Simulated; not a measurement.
Reactions of C₂H₆F₂OSi (`OC[SiH](F)CF`).

Isolated molecules relaxed with PBE0-D4/def2-TZVP; ΔE leaves out vibrations. CCSD(T)/CBS adds triple-zeta CCSD(T) − MP2 to the extrapolated MP2 energy (def2 sets, frozen cores). This one scheme is used for every species, atoms too. Functionals use def2-TZVPP. No spin–orbit coupling; open shells (•) take unrestricted orbitals. Spin–orbit coupling would lower the free atoms: a little for C, F, O, Si. Each species was taken in one conformer, which may not be the lowest.

```json
{"reaction": "`OC[SiH](F)CF` + H₂S → `FC[SiH](F)S` + CH₃OH", "ωB97M-V (kJ/mol)": "-75"}
{"reaction": "`OC[SiH](F)CF` + H₂O → `OC[SiH](O)F` + fluoromethane", "ωB97M-V (kJ/mol)": "-132"}
{"reaction": "`OC[SiH](F)CF` → 2 C• + 2 F• + 6 H• + O• + Si•", "ωB97M-V (kJ/mol)": "4539"}
{"reaction": "`OC[SiH](F)CF` → `FCOC(F)[SiH3]`", "ωB97M-V (kJ/mol)": "206"}
{"reaction": "`OC[SiH](F)CF` + `NB(N)O` → `OC[SiH2]F` + `NB(O)NCF`", "ωB97M-V (kJ/mol)": "14"}
{"reaction": "`OC[SiH](F)CF` + NH₃ → `N[SiH](F)CO` + fluoromethane", "ωB97M-V (kJ/mol)": "-89"}
{"reaction": "`OC[SiH](F)CF` + HCl → `FC[SiH](F)Cl` + CH₃OH", "ωB97M-V (kJ/mol)": "-115"}
{"reaction": "`OC[SiH](F)CF` + H₂ → `OC[SiH2]F` + fluoromethane", "ωB97M-V (kJ/mol)": "-31"}
{"reaction": "`OC[SiH](F)CF` + NH₃ → `N[SiH](F)CF` + CH₃OH", "ωB97M-V (kJ/mol)": "-83"}
{"reaction": "`OC[SiH](F)CF` + H–F → `OC[SiH](F)F` + fluoromethane", "ωB97M-V (kJ/mol)": "-166"}
```

Question: Give the CCSD(T)/CBS values in the same order. (Estimate.)

Answer: the program gave: -78, -132, 4535, 214, 15, -91, -117, -34, -84, -166 kJ/mol.

Largest T1 diagnostic: 0.012, for `FCOC(F)[SiH3]`.

Wall times of runs on species here (2 to 12 atoms): PBE0-D4/def2-TZVPP single point (19 runs), 0.05 to 4.5 s each; wB97M-V/def2-TZVPP single point (19 runs), 0.15 to 20 s each; PBE0-D4/def2-TZVP relaxation (19 runs), 0.15 to 44 s each; CCSD(T)/def2-TZVPP single point (19 runs), 0.1 s to 8.3 min each. They ran on 2 to 4 threads of various AMD EPYC, Arm Neoverse and Intel Xeon processors (where recorded). Some hosts were shared, and the program was a development build.
